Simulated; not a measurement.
Values are calculated unless marked as measured or tabulated.
The tungsten ion W+, 73 electrons, occupied as [Kr] 4d10 4f14 5s2 5p5.75 5d4 6s1 6d0.25 (fractional occupations, a model configuration).

Level of theory: Dirac Kohn-Sham, LDA (Slater exchange, Perdew-Zunger correlation), spin-unpolarised, spherical densities, point nucleus; open shells fill j = l - 1/2 first (a radial shooting solver on a logarithmic mesh with Libxc functionals).

Energy parts (eV):
part                       energy
total                  -439619.98
kinetic                 495298.18
electron-nucleus      -1097794.16
Hartree                 171454.73
exchange-correlation     -8578.73

Orbitals (lengths in bohr, moments of r in powers of bohr; <r^-3> diverges for s and p1/2; r(max) is where P^2 peaks):
| orbital | occ. | eigenvalue (eV) | <r^-3> | <1/r> | r(max) |
|---|---|---|---|---|---|
| 1s1/2 | 2 | -69351.11 | - | 87.06 | 0.01146 |
| 2s1/2 | 2 | -11970.69 | - | 21.18 | 0.06591 |
| 2p1/2 | 2 | -11450.63 | - | 21.15 | 0.04897 |
| 2p3/2 | 4 | -10099.22 | 16310 | 17.76 | 0.05581 |
| 3s1/2 | 2 | -2763.495 | - | 7.771 | 0.1857 |
| 3p1/2 | 2 | -2531.529 | - | 7.689 | 0.1738 |
| 3p3/2 | 4 | -2239.383 | 3688 | 6.813 | 0.1879 |
| 3d3/2 | 4 | -1847.713 | 638.2 | 6.709 | 0.1470 |
| 3d5/2 | 6 | -1784.133 | 542.8 | 6.503 | 0.1509 |
| 4s1/2 | 2 | -576.8915 | - | 3.270 | 0.4212 |
| 4p1/2 | 2 | -480.7414 | - | 3.160 | 0.4208 |
| 4p3/2 | 4 | -412.7981 | 857.5 | 2.853 | 0.4506 |
| 4d3/2 | 4 | -254.6455 | 130.0 | 2.639 | 0.4471 |
| 4d5/2 | 6 | -242.1266 | 108.2 | 2.565 | 0.4565 |
| 5s1/2 | 2 | -88.4271 | - | 1.268 | 0.9622 |
| 5p1/2 | 2 | -59.8167 | - | 1.137 | 1.032 |
| 5p3/2 | 3.75 | -49.8540 | 123.2 | 1.028 | 1.116 |
| 4f5/2 | 6 | -44.0293 | 19.67 | 2.102 | 0.4254 |
| 4f7/2 | 8 | -41.7862 | 18.73 | 2.071 | 0.4304 |
| 5d3/2 | 4 | -13.8616 | 8.769 | 0.6925 | 1.455 |
| 6s1/2 | 1 | -13.4466 | - | 0.4382 | 2.529 |
| 5d5/2 | 0 | -13.0478 | 7.032 | 0.6672 | 1.501 |
| 6p1/2 | 0 | -8.4048 | - | 0.3510 | 3.066 |
| 6p3/2 | 0 | -7.5222 | 11.04 | 0.3219 | 3.340 |
| 7s1/2 | 0 | -4.0372 | - | 0.1771 | 6.599 |
| 6d3/2 | 0.25 | -2.9952 | 0.5606 | 0.1764 | 6.252 |
| 6d5/2 | 0 | -2.9418 | 0.4764 | 0.1733 | 6.410 |

The highest occupied level is 6d3/2 at -2.995 eV. The configuration is held as typed, so some empty levels lie below it. The density falls to 0.001 e/bohr^3 at r = 4.28 bohr. Summed over all electrons, <r^2> = 65.90 bohr^2, which gives a Langevin (diamagnetic) susceptibility term of -52.2 x 10^-6 cm^3/mol.

The calculation behind this took 0.29 s of wall time on one thread (processor not recorded).
